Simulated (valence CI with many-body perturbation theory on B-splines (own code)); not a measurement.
Results of a calculation; reference values are marked as such.
## Cf²⁵⁺: what each term of the Hamiltonian does

Method: configuration interaction combined with many-body perturbation theory (CI+MBPT): five valence electrons over a frozen Dirac-Fock core [Xe] 4f14, radial functions for each j: 7 s, 7 p, 8 d, 6 f, 4 g, 1 h, with the one-electron correlation potential Σ1, the two-electron term Σ2, the three-electron term Σ3, Breit, model QED; selected CI, second order for the rest (own B-spline code, finite nucleus).

No measured spectrum was set against this ion. As an estimate, terms of the open shell hold to 2 to 4 % of their energy, and close levels can change places. Only levels of the ground parity were solved; by the run's estimate the other parity begins above the list, which can be wrong where configurations are misplaced.

Each rung adds one term. CI alone is the Dirac-Coulomb CI over the frozen core; QED comes last and gives the full result, which names the levels. Energies are above (5d3/2^4 5d5/2) J=5/2 on the same rung, in cm⁻¹.

Levels are named by their leading jj configuration (3d3/2^4 stands for four electrons in 3d with j = 3/2), which in mixed levels can hold well under half, so a name can repeat and another be missing. Letters in brackets count levels of one name in rising energy.

| Level | CI alone | Σ1 | Σ2 | Σ3 | Breit | QED | Full |
| --- | --- | --- | --- | --- | --- | --- | --- |
| (5d3/2^3 5d5/2^2) J=5/2 [a] | 100206 | +1437 | +1110 | +520 | -1820 | +304 | 101756 |
| (5d3/2^3 5d5/2^2) J=7/2 [a] | 126063 | +1440 | -320 | -113 | -1846 | +298 | 125523 |
| (5d3/2^3 5d5/2^2) J=3/2 [a] | 127717 | +1437 | +875 | -270 | -1751 | +300 | 128309 |
| (5d3/2^3 5d5/2^2) J=11/2 | 133237 | +1466 | -1535 | -30 | -2066 | +299 | 131371 |
| (5d3/2^3 5d5/2^2) J=9/2 | 141088 | +1484 | -1322 | -263 | -1967 | +303 | 139322 |
| (5d3/2^3 5d5/2^2) J=5/2 [b] | 146200 | +1505 | -364 | -468 | -1942 | +310 | 145241 |
| (5d3/2^3 5d5/2^2) J=1/2 | 151218 | +1550 | +456 | -582 | -1891 | +320 | 151071 |
| (5d3/2^3 5d5/2^2) J=7/2 [b] | 156564 | +1484 | -1320 | -895 | -1877 | +301 | 154258 |
| (5d3/2^3 5d5/2^2) J=3/2 [b] | 186089 | +1595 | +1006 | -1167 | -1884 | +326 | 185965 |
| (5d3/2^2 5d5/2^3) J=5/2 [a] | 223819 | +2825 | +2285 | +189 | -3566 | +595 | 226147 |
| (5d3/2^2 5d5/2^3) J=7/2 [a] | 242483 | +2897 | +782 | -127 | -3750 | +605 | 242890 |
| (5d3/2^2 5d5/2^3) J=11/2 | 247844 | +2917 | -582 | +23 | -3929 | +605 | 246879 |
| (5d3/2^2 5d5/2^3) J=9/2 [a] | 249941 | +2901 | +39 | -211 | -3834 | +604 | 249440 |
| (5d3/2^2 5d5/2^3) J=1/2 [a] | 254169 | +2920 | +1399 | -447 | -3635 | +610 | 255016 |
| (5d3/2^2 5d5/2^3) J=13/2 | 261771 | +2945 | -1674 | -136 | -4132 | +607 | 259381 |
| (5d3/2^2 5d5/2^3) J=3/2 [a] | 257825 | +2901 | +3139 | -574 | -3633 | +609 | 260267 |
| (5d3/2^2 5d5/2^3) J=5/2 [b] | 261756 | +2913 | +881 | -612 | -3715 | +606 | 261830 |
| (5d3/2^2 5d5/2^3) J=9/2 [b] | 274723 | +2919 | +1189 | -694 | -3817 | +608 | 274928 |
| (5d3/2^2 5d5/2^3) J=7/2 [b] | 279669 | +2942 | -329 | -975 | -3866 | +608 | 278049 |
| (5d3/2^2 5d5/2^3) J=5/2 [c] | 279700 | +2918 | +1652 | -963 | -3644 | +608 | 280271 |
| (5d3/2^2 5d5/2^3) J=3/2 [b] | 283628 | +2880 | +89 | -1653 | -3668 | +598 | 281875 |
| (5d3/2^2 5d5/2^3) J=1/2 [b] | 292734 | +2914 | +1513 | -1501 | -3649 | +608 | 292621 |
| (5d3/2^2 5d5/2^3) J=7/2 [c] | 295535 | +2949 | +934 | -1315 | -3809 | +610 | 294903 |
| (5d3/2^2 5d5/2^3) J=9/2 [c] | 313235 | +2976 | -616 | -1458 | -3839 | +613 | 310911 |
| (5d3/2^2 5d5/2^3) J=3/2 [c] | 339757 | +2951 | -690 | -2302 | -3611 | +608 | 336714 |
| (5d3/2^2 5d5/2^3) J=5/2 [d] | 346265 | +3068 | +491 | -2138 | -3744 | +628 | 344570 |
| (5d3/2 5d5/2^4) J=5/2 [a] | 367769 | +4267 | +4435 | -750 | -5455 | +903 | 371171 |
| (5d3/2 5d5/2^4) J=7/2 [a] | 386498 | +4367 | +3393 | -883 | -5640 | +917 | 388653 |
| (5d3/2 5d5/2^4) J=3/2 [a] | 390452 | +4341 | +4273 | -1009 | -5478 | +913 | 393492 |
| (5d3/2 5d5/2^4) J=11/2 | 394138 | +4392 | +1989 | -704 | -5850 | +917 | 394882 |
| (5d3/2 5d5/2^4) J=9/2 | 405987 | +4365 | +1741 | -1266 | -5703 | +912 | 406037 |

The middle columns are the shifts that each term adds.

(1) How does the ionisation energy move along the ladder, and which term matters most?

## Answers

(1) CI alone 691.44, + Σ1 693.55, + Σ2 695.77, + Σ3 695.80, + Breit 695.58, + QED 695.61 eV. The largest step is Σ2, 2.22 eV, with Σ1 about as large (2.11). NIST lists 695 ± 4 eV (theoretical).

Run time: the run behind this needed 6.6 min on one thread of Arm Neoverse V1. The host was shared with other jobs.
